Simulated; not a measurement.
A set of 12 reactions (substitution), with CCSD(T)/CBS values in kJ/mol:

```tsv
reaction	ΔE
`OB1OC1S` + HCl → `OB1OC1Cl` + H₂S	20.2
`CC(C)O[SiH2]Cl` + `[NH2][Al]([NH2])[OH]` → `C[O][Al]([NH2])[NH2]` + `CCO[SiH2]Cl`	80.0
`F[CH2][SnH2][F]` + `[NH2][AlH2]` → `FC[NH][AlH2]` + `[F][SnH3]`	7.1
`CCCCCO` + `[OH][SnH2][F]` → `C[O][SnH2][F]` + `CCCCO`	57.3
`BCBCl` + CH₃OH → `BCOC` + `BCl`	109.8
`C#CC(F)CCl` + CH₃OH → `COC(F)CCl` + `C#C`	-4.1
`C[Se][AlH][F]` + `[BH2][GeH2][OH]` → `[BH2][GeH2][O]C` + `[F][AlH][SeH]`	42.0
`O=C(O)C(F)(F)F` + `OC(F)F` → `FC(F)OC(F)(F)F` + `O=CO`	11.0
`S=CCB1C[SiH2]1` + `CCN` → `CCNC=S` + `CB1C[SiH2]1`	-57.4
`CCCCC=O` + `O[SiH](O)S` → `CS[SiH](O)O` + `CCCC=O`	8.4
`CCCC#N` + `CB[SiH2]S` → `CB[SiH2]SC` + `CCC#N`	13.6
`NC(F)S` + CH₃SH → `CSC(N)F` + H₂S	-24.6
```

Computed with an electronic-structure code on PBE0-D4/def2-TZVP structures; ΔE is electronic, products minus reactants. CCSD(T)/CBS adds triple-zeta CCSD(T) − MP2 to the extrapolated MP2 energy (def2 sets, frozen cores). This one scheme is used for every species. Functionals use def2-TZVPP. B3LYP here is the variant with VWN-RPA as its local correlation; programs differ in this. Elements past krypton have def2 core potentials. For Ge, Se, Sn outer-core shells are correlated without core-valence functions, which leaves a few kJ/mol of doubt a bond. Scalar relativity is left out up to krypton. One conformer a species, not always the lowest.

(1) Give the mean, mean absolute and largest difference (level minus CCSD(T)/CBS, kJ/mol) for: PBE-D4, r2SCAN-D4, PBE0-D4, B3LYP-D4, ωB97X-V, ωB97M-V, B2PLYP, PBE, r2SCAN, B3LYP, HF/def2-QZVPP, SCS-MP2/def2-QZVPP, MP2/CBS(def2), CCSD/CBS(def2). (Best estimate.)

The largest T1 diagnostic in the set is 0.016, for `S=CCB1C[SiH2]1` (customary mark 0.02).

CCSD(T)/CBS is a level of theory with its own doubt, and the functionals carry their triple-zeta basis error, so these figures describe this set and don't rank the functionals.

Answers

(1) Computed: 
```csv
level,mean,mean absolute,largest
PBE-D4,-3.2,4.9,-18.6
r2SCAN-D4,-4.1,4.2,-20.0
PBE0-D4,-2.7,3.8,-15.5
B3LYP-D4,-5.1,5.5,-15.4
ωB97X-V,-4.9,5.0,-9.8
ωB97M-V,-3.1,3.1,-8.0
B2PLYP,-3.8,4.3,-11.8
PBE,-3.6,5.9,-19.6
r2SCAN,-4.2,4.5,-20.3
B3LYP,-5.8,6.9,-18.1
HF/def2-QZVPP,-9.1,10.9,-22.8
SCS-MP2/def2-QZVPP,-0.3,1.5,4.0
MP2/CBS(def2),2.6,4.0,7.1
CCSD/CBS(def2),-0.3,1.1,-2.3
```

Wall-clock times of runs on species here (2 to 18 atoms): PBE-D4/def2-TZVPP single point (46 runs), 0.2 to 15 s each on 2 to 4 threads, plus one NVIDIA H100 GPU for 3 of the runs; B97M-V/def2-TZVPP single point (35 runs), 0.55 to 19 s each on 2 to 4 threads, plus one NVIDIA H100 GPU for one of the runs; CCSD(T)/def2-QZVPP single point (9 runs), 0.95 s to 8 min each on 2 to 4 threads, plus one NVIDIA H100 GPU for one of the runs; PBE0-D4/def2-TZVP vibrational analysis (34 runs), 1.5 s to 5.1 min each on 2 to 4 threads. They ran on various AMD EPYC, Arm Neoverse and Intel Xeon processors (where recorded). Some hosts and some GPUs were shared with other jobs. The program was a development build.
